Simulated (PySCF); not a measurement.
This PySCF input asks for the NMR shieldings of SMILES C#C[C@@H]1C[SiH2]C[Se][C@H]1F, C₆H₉FSeSi; the geometry comes from GFN2-xTB.

```python
import basis_set_exchange as bse
import numpy as np
from pyscf import gto, dft
from pyscf.prop import nmr

atoms = """
C     3.384635    0.693152   -0.900943
C     2.302578    0.453054   -0.450536
C     0.968179    0.175864    0.055402
C     0.358929   -0.993248   -0.728167
Si   -1.364954   -1.520398   -0.113319
C    -2.444965    0.046835   -0.122900
Se   -1.559570    1.426905    0.961901
C     0.131199    1.450787   -0.080268
F     0.817580    2.527553    0.404639
H     4.343371    0.895588   -1.274939
H     1.045597   -0.080269    1.119757
H     0.313285   -0.713613   -1.783876
H     1.046900   -1.837675   -0.664821
H    -1.936588   -2.496870   -1.044647
H    -1.283555   -2.036328    1.254909
H    -3.415222   -0.112790    0.340846
H    -2.607536    0.460665   -1.118309
H    -0.108621    1.667105   -1.131144
"""
names = dict.fromkeys(["C", "Si", "Se", "F", "H"], "pcSseg-1")
basis = {el: gto.basis.parse(bse.get_basis(n, elements=[el], fmt="nwchem")) for el, n in names.items()}
mol = gto.M(atom=atoms, basis=basis, charge=0, verbose=0)
mf = dft.RKS(mol, xc="PBE0")
mf.grids.level = 2
mf.grids.alignment = dft.numint.BLKSIZE   # the property module wants whole blocks of grid points
mf.conv_tol = 1e-9
mf.kernel()

calc = nmr.RKS(mf)   # GIAO
C = mf.mo_coeff
Co = C[:, mf.mo_occ > 0]
resp = mf.gen_response(singlet=True, hermi=2)
def vind(x):   # induced exchange potential for any number of trial vectors
    d = np.einsum("pi,xij,qj->xpq", C, 2 * x.reshape(-1, C.shape[1], Co.shape[1]), Co, optimize=True)
    return np.einsum("xpq,pi,qj->xij", resp(d - d.transpose(0, 2, 1)), C, Co, optimize=True).ravel()
mo1, _ = nmr.rhf.solve_mo1(calc, with_cphf=vind)
sigma = calc.kernel(mo1)
for i, s in enumerate(sigma):   # ppm
    print("%2d %-2s %9.2f" % (i, mol.atom_pure_symbol(i), np.trace(s) / 3))
```

Question: What does it print?

Answer: 
```
 0 C     107.72
 1 C      97.00
 2 C     145.76
 3 C     168.35
 4 Si    400.21
 5 C     175.54
 6 Se   1479.49
 7 C      81.27
 8 F     357.07
 9 H      29.92
10 H      28.41
11 H      30.75
12 H      30.30
13 H      27.35
14 H      27.48
15 H      30.33
16 H      29.50
17 H      26.10
```

These numbers come from an equivalent density-fitted implementation of the same equations, which agrees with the script to about 0.01 ppm for H and up to a few tenths of a ppm for heavy atoms, so last digits may differ.

Relativistic effects, spin–orbit coupling among them, are left out; they matter for Se and for the light atoms bonded to it.

Size and cost of the density-fitted run: 229 basis functions, 100 s wall time on 1 thread of an Arm Neoverse N1, shared host; peak memory 1.1 GiB.
